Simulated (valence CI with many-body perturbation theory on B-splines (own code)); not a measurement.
## Ra7+: magnetic and hyperfine properties of the levels

Calculated by relativistic CI+MBPT: three valence electrons over a frozen Dirac-Fock core [Xe] 4f14 5d10, a basis of 11 s, 11 p, 9 d, 7 f, 5 g, 2 h, 1 i functions for each j, with the one-electron correlation potential Σ1, the two-electron term Σ2, the three-electron term Σ3, Breit, model QED; selected CI, second order for the rest, scaled by the run's own slope (own B-spline code, finite nucleus).

No measured levels were compared; by estimate levels hold to about 250 cm⁻¹ or 0.2 % of their energy and the worst to 1 %, as in measured heavy ions of charge 2 to 7; those with d or f electrons hold less well. Core correlation moves these levels by up to 16000 cm⁻¹, and in measured spectra 5 to 20 % of such shifts remained as error; rates that hang on mixing are uncertain with them. The list stops below the first excitations out of the core.

A/g_I is the dipole constant over the nuclear g factor μ/I (μ in nuclear magnetons, uniformly magnetised nucleus), B/Q the quadrupole constant per barn. Both hold the static response of the core; the bare values leave it out. Large factors of s and p1/2 electrons are usually good to 5 to 10 %; those of open d and f shells near neutrality can be off by tens of per cent, and small factors of p3/2, d and f electrons come from cancelling terms and can be off by a factor of two or in sign, in half-filled shells by more. B is blank for J = 1/2, where it vanishes, and for nearly pure S terms. Energies count from the lowest level.

Levels are named by their leading jj configuration (3d3/2^4 stands for four electrons in 3d with j = 3/2), which in mixed levels can hold well under half, so a name can repeat and another be missing. Letters in brackets count levels of one name in rising energy.

```csv
Level,E (cm⁻¹),g,A/g_I (MHz),A/g_I bare,B/Q (MHz/b),B/Q bare
(6s^2 6p1/2) J=1/2,0,0.665,47900,44700,,
(6s^2 6p3/2) J=3/2,64540,1.334,3090,2520,8190,7150
(6s 6p1/2^2) J=1/2,128630,2.376,155000,143000,,
(6s 6p1/2 6p3/2) J=3/2 [a],176040,1.683,39300,35900,6940,6050
(6s 6p1/2 6p3/2) J=5/2,188030,1.403,45400,41700,1600,1310
(5f5/2 6s^2) J=5/2,196010,0.856,156,327,1040,613
(5f7/2 6s^2) J=7/2,199190,1.143,284,472,1280,674
(6s 6p1/2 6p3/2) J=3/2 [b],203980,0.934,-5970,-5630,7980,7040
(6s 6p1/2 6p3/2) J=1/2,210950,1.142,-43100,-40200,,
(6s 6p3/2^2) J=5/2,245240,1.374,29900,27500,3290,2820
(6s^2 6d3/2) J=3/2,254140,0.856,-1210,-1310,-227,-468
(6s^2 6d5/2) J=5/2,269450,1.223,9600,8870,4330,3550
(6s 6p3/2^2) J=1/2,277870,1.824,170000,158000,,
(6s 6p3/2^2) J=3/2,280050,1.190,-26500,-25100,-3270,-2980
(5f5/2 6s 6p1/2) J=5/2 [a],307530,0.683,-13000,-11800,827,410
(6s^2 7s) J=1/2,312100,1.997,57500,54100,,
(5f7/2 6s 6p1/2) J=7/2 [a],312710,1.113,11800,11100,-1170,-1470
(5f7/2 6s 6p1/2) J=7/2 [b],317580,1.200,24100,22600,-427,-722
(5f5/2 6s 6p1/2) J=5/2 [b],320620,1.103,-3120,-2510,1280,880
(5f5/2 6s 6p1/2) J=3/2,321520,0.571,-39600,-36400,-1150,-1190
(5f7/2 6s 6p1/2) J=9/2,321810,1.218,22900,21400,-4320,-4290
(5f5/2 6s 6p1/2) J=5/2 [c],331390,0.980,-1760,-1480,333,-15.9
(5f7/2 6s 6p1/2) J=7/2 [c],331620,1.011,1030,1150,2110,1470
(6p1/2^2 6p3/2) J=3/2,337730,1.314,1970,1340,6960,6030
(6s 6p1/2 6d3/2) J=3/2,365370,0.540,-18900,-17600,1810,1320
(6s^2 7p1/2) J=1/2,365370,0.664,15700,14700,,
(6s 6p1/2 6d3/2) J=5/2,371750,1.069,38500,35600,-1720,-1810
(5f5/2 6s 6p3/2) J=7/2,372560,1.174,16600,15400,1260,989
(5f7/2 6s 6p3/2) J=9/2,372850,1.256,16500,15400,4130,3350
(5f5/2 6s 6p3/2) J=5/2,375010,1.120,8670,8050,-2270,-1990
(5f7/2 6s 6p3/2) J=11/2,375260,1.273,16700,15500,9530,7820
(5f5/2 6s 6p3/2) J=3/2,378180,1.039,1810,1810,-3290,-2820
```

The run behind this took 2.6 min on one thread of Intel Xeon at 2.3 GHz. The host was shared, so the time is rough.
